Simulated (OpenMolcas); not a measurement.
# Pa4+ in a ligand field

Pa4+ with 6 ligands (bromide, chloride on the axis) in tetragonal octahedral coordination (D4h) at 2.81 Å, the axial distance 2.661 Å. A charge of +0.333 e stands 2.6 Å behind each ligand. Ligand basis ANO-RCC-VDZP.

* Program: OpenMolcas 26.06
* Method: SS-CASPT2, IPEA 0.25 Eh, imaginary shift 0.1 Eh (closed shells correlated: 6s 6p and the ligand valence shells)
* Basis: ANO-RCC-VDZP [8s7p5d3f1g]
* Scalar Hamiltonian: DKH2, point nucleus
* Active space: 1 electron in 7 orbitals (5f)
* State averaging: 2S+1 = 2 odd, 7 roots
* Spin-orbit coupling: state interaction with AMFI integrals over the reference wave functions

The lowest spin-free states (labels of D4, the rotations of D4h), above the lowest:

| State | Degeneracy | E (cm-1) | Free-ion L (%) |
| --- | --- | --- | --- |
| 2B1 | 1 | 0 | F (100) |
| 2E | 2 | 740 | F (100) |
| 2B2 | 1 | 970 | F (100) |
| 2E | 2 | 2580 | F (100) |
| 2A2 | 1 | 3510 | F (100) |

The lowest levels with spin-orbit coupling:

```
E (cm-1)  Degeneracy  Label  2S+1     J  |mJ| (%)               g
       0           2   E3/2     2  2.55  3/2 (76)  0.83 1.49 1.49
    1360           2   E3/2     2  2.51  5/2 (75)  1.38 1.38 2.52
    1760           2   E1/2     2  2.53  1/2 (98)  0.33 2.32 2.32
    5870           2   E3/2     2  3.55  5/2 (77)  3.17 3.17 3.46
    7120           2   E1/2     2  3.43  7/2 (88)  0.40 0.40 6.51
    7220           2   E3/2     2  3.46  3/2 (76)  1.43 3.05 3.05
    8390           2   E1/2     2  3.40  1/2 (90)  0.46 3.92 3.92
```

Powder χT (cm3 K/mol): 0.162 at 2 K, 0.166 at 10 K, 0.187 at 50 K, 0.213 at 100 K, 0.264 at 200 K, 0.316 at 300 K. The effective moment at 300 K is 2.828 √(χT) = 1.59 μB.

Hund's rules give f1 the level 2F5/2 with g = 0.857, so an isolated free-ion multiplet has χT = g² J(J+1) / 8 = 0.804 cm3 K/mol. The computed 0.316 at 300 K differs by -61 %, through the field's splitting, the mixing of terms and any other multiplet in reach.

Stevens parameters of the J = 5/2 multiplet, which is 1762 cm-1 wide (cm-1, z along the main axis): B20 = -2.697e+01, B40 = 4.219e+00, B44 = 2.182e+01.

Over all roots computed the reference weight is 0.67; a low but even weight reflects the number of correlated electrons. Splittings of an f shell from a small cluster at a set distance can be off by tens of per cent, mostly too small. No measured value stands beside these numbers; the geometry is a model, was not optimised and need not be the one that this ion takes.

Cost: the OpenMolcas run behind this (7 atoms in its input) needed 68 s of wall time on one thread of Arm Neoverse V1. Launch command: `OMP_NUM_THREADS=1 MOLCAS_MEM=2457 MOLCAS_PROJECT=a pymolcas a.inp > a.log`. The host was shared, so the time is rough.
